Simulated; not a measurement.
Ionisation ladder of rhodium, from Rh to Rh10+. Each ion is in the ground configuration listed by NIST, and IE = E(next ion) - E(this ion). Calculated with a radial shooting solver on a logarithmic mesh with Libxc functionals: Dirac Kohn-Sham, LDA (Slater exchange, Perdew-Wang correlation), spin-unpolarised, spherical densities, finite nucleus; open shells are shared between the two j in proportion to 2j + 1; Fermi nuclear charge, rms radius 4.4945 fm.

\begin{tabular}{lrrrrrrrr}
species & configuration & IE, Delta-SCF (eV) & -e(HOMO) (eV) & HOMO & <r> HOMO (bohr) & IE, NIST (eV) & kind & error (eV) \\ \hline
Rh & [Kr] 4d8 5s1 & 7.785 & 4.586 & 5s1/2 & 3.25 & 7.459 & exp. & +0.326 \\
Rh+ & [Kr] 4d8 & 19.768 & 13.688 & 4d5/2 & 1.56 & 18.080 & semi-emp. & +1.688 \\
Rh2+ & [Kr] 4d7 & 32.736 & 25.806 & 4d5/2 & 1.45 & 31.060 & semi-emp. & +1.676 \\
Rh3+ & [Kr] 4d6 & 47.150 & 39.526 & 4d5/2 & 1.38 & 42 & theory & +5.150 \\
Rh4+ & [Kr] 4d5 & 62.782 & 54.561 & 4d5/2 & 1.31 & 63 & theory & -0.218 \\
Rh5+ & [Kr] 4d4 & 79.481 & 70.727 & 4d5/2 & 1.26 & 80 & theory & -0.519 \\
Rh6+ & [Kr] 4d3 & 97.142 & 87.902 & 4d5/2 & 1.21 & 97 & theory & +0.142 \\
Rh7+ & [Kr] 4d2 & 115.69 & 105.99 & 4d5/2 & 1.17 & 115 & theory & +0.6 \\
Rh8+ & [Kr] 4d1 & 135.05 & 124.94 & 4d5/2 & 1.14 & 135 & theory & +0.1 \\
Rh9+ & [Kr] & 209.51 & 196.57 & 4p3/2 & 0.987 & 207.51 & semi-emp. & +2.0 \\
Rh10+ & [Ar] 3d10 4s2 4p5 & 232.49 & 219.21 & 4p3/2 & 0.970 & 228 & theory & +4.5 \\
\end{tabular}

Reference values: NIST Atomic Spectra Database (exp. = measured, semi-emp. = semi-empirical, theory = theoretical value adopted there). The ionisation energy per charge of the ion left behind rises most, in proportion, at Rh9+ ([Kr]), from 15.006 to 20.951 eV. Against the entries that are not theoretical the mean signed error is +5.0 % and the largest +9.3 %. Spin polarisation and multiplet splitting are left out, so open shells lie too high by an amount that depends on their filling. Sharing an open shell by 2j + 1 raises it above the true ground level by a part of the spin-orbit splitting, which enters the differences from NIST.

Beside tabulated values, note that spin-unpolarised runs miss the spin-polarisation part of the exchange energy of open shells.

Run times: 12 timed runs behind this needed 0.09 to 3.6 s of wall time each (median 0.11 s), on one thread (processor not recorded).
